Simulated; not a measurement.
Results of a calculation; reference values are marked as such.
Ac LXXXII, 8 electrons, occupied as [He] 2s2 2p4.

Level of theory: scalar-relativistic Kohn-Sham, revPBE, spin-polarised, spherical densities, point nucleus; open shells are filled with parallel spins first (spin-orbit coupling, left out, can overturn this in heavy ions) (a radial shooting solver on a logarithmic mesh with Libxc functionals).

Energy parts (eV):
total: -407153.48
kinetic: 505828.67
electron-nucleus: -928061.99
Hartree: 19038.74
exchange-correlation: -3958.90

Orbitals (lengths in bohr, moments of r in powers of bohr; <r^-3> diverges for s and p1/2; r(max) is where P^2 peaks; r(90%) holds 90 % of the orbital's charge):
| orbital | occ. | eigenvalue (eV) | r(max) | r(90%) | <r^-3> | <r^4> |
|---|---|---|---|---|---|---|
| 1s up | 1 | -116341.5 | 0.008596 | 0.0264 | - | 2.304e-07 |
| 1s down | 1 | -116302.7 | 0.008593 | 0.0264 | - | 2.301e-07 |
| 2s up | 1 | -28181.77 | 0.05010 | 0.0915 | - | 0.00002913 |
| 2s down | 1 | -28113.82 | 0.05013 | 0.0916 | - | 0.00002925 |
| 2p up | 3 | -25089.76 | 0.04221 | 0.0879 | 43810 | 0.00002473 |
| 2p down | 1 | -25011.84 | 0.04226 | 0.0880 | 43710 | 0.00002489 |
| 3s up | 0 | -11769.80 | 0.1340 | 0.205 | - | 0.0007459 |
| 3s down | 0 | -11750.89 | 0.1342 | 0.205 | - | 0.0007491 |
| 3p up | 0 | -10866.50 | 0.1332 | 0.208 | 13220 | 0.0007789 |
| 3p down | 0 | -10845.95 | 0.1334 | 0.208 | 13200 | 0.0007833 |
| 3d up | 0 | -10305.65 | 0.1051 | 0.187 | 1618 | 0.0004982 |
| 3d down | 0 | -10281.51 | 0.1054 | 0.187 | 1606 | 0.0005025 |

The highest occupied level is 2p down at -25012 eV. For comparison, the ionisation energy in NIST's Atomic Spectra Database is 24340 eV (theoretical). In exact Kohn-Sham theory the highest level is minus the ionisation energy, but local and semilocal functionals leave it too shallow, through self-interaction and a potential that decays too fast; potentials with the right tail come closer. Summed over all electrons, <r^2> = 0.02304 bohr^2, which gives a Langevin (diamagnetic) susceptibility term of -0.0182 x 10^-6 cm^3/mol.

The run behind this needed 0.14 s (wall time) on one thread (processor not recorded).
